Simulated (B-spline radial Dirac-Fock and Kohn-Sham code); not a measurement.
Electron momentum distribution of Md³³⁺: Compton profiles

System: mendelevium as Md³³⁺ in the configuration [Xe] 4f14.

The run's input, task.json:

```json
{"items": [{
  "Z": 101,
  "q": 33,
  "cfg": [[1, 0, 2], [2, 0, 2], [2, 1, 6], [3, 0, 2], [3, 1, 6], [3, 2, 10], [4, 0, 2], [4, 1, 6], [4, 2, 10], [4, 3, 14], [5, 0, 2], [5, 1, 6]],
  "A": 258,
  "rrms": 5.8921,
  "do": ["scatter"],
  "s": [0.0, 0.05, 0.1, 0.15, 0.2, 0.25, 0.3, 0.35, 0.4, 0.45, 0.5, 0.6, 0.7, 0.8, 0.9, 1.0, 1.1, 1.2, 1.4, 1.6, 1.8, 2.0, 2.5, 3.0, 3.5, 4.0, 5.0, 6.0],
  "pz": [0, 0.1, 0.14, 0.2, 0.28, 0.4, 0.56, 0.79, 1.1, 1.6, 2.2, 3.2, 4.5, 6.3, 8.9, 13.0, 18.0, 25.0, 35.0, 50.0, 70.0],
  "hv_scatter": [2000, 8047.8, 10000, 17479.3, 20000, 50000, 100000, 1000000]
}]}
```

Command: `python xray_run.py task.json out`

These are calculated numbers from a B-spline atomic structure program; the model is the impulse approximation on relativistic Hartree-Fock (Dirac-Fock) wave functions, averaged over the configuration. pz is in atomic units of momentum; subshell profiles are per electron, for a selection of subshells; open shells are spread over both j values by their weights.

```csv
pz,J total,J 2s1/2,J 3p3/2,J 4p3/2,J 5p3/2
0,3.348,0.0230,0.0336,0.0681,0.122
0.4,3.336,0.0230,0.0336,0.0681,0.122
0.56,3.325,0.0230,0.0336,0.0681,0.122
0.79,3.302,0.0230,0.0336,0.0681,0.122
1.1,3.257,0.0230,0.0336,0.0680,0.120
1.6,3.153,0.0229,0.0336,0.0676,0.115
2.2,2.980,0.0228,0.0336,0.0666,0.101
3.2,2.633,0.0225,0.0334,0.0623,0.0647
4.5,2.240,0.0220,0.0329,0.0517,0.0260
6.3,1.875,0.0211,0.0312,0.0318,0.0139
8.9,1.372,0.0193,0.0266,0.0112,0.00985
13,0.7783,0.0159,0.0163,0.00544,0.00188
18,0.4389,0.0114,0.00643,0.00403,0.00147
25,0.2222,0.00626,0.00184,0.000971,0.000398
35,0.1012,0.00218,0.00148,0.000379,0.000116
50,0.04023,0.000629,0.000889,0.000267,8.55e-05
70,0.01611,0.000531,0.000269,8.40e-05,2.72e-05
```

J(0) = 3.348. The 5p3/2 subshell gives the largest part, 15 %.

Mean momentum ⟨p⟩ by subshell (a.u.): 1s1/2 135, 2s1/2 47.9, 2p1/2 61.5, 2p3/2 46.2, 3s1/2 23.3, 3p1/2 27.6, 3p3/2 23.0, 3d3/2 27.7, 3d5/2 26.4, 4s1/2 12.6, 4p1/2 14.2, 4p3/2 12.4, 4d3/2 14.0, 4d5/2 13.5, 4f5/2 15.1, 4f7/2 14.8, 5s1/2 7.28, 5p1/2 7.93, 5p3/2 7.21.
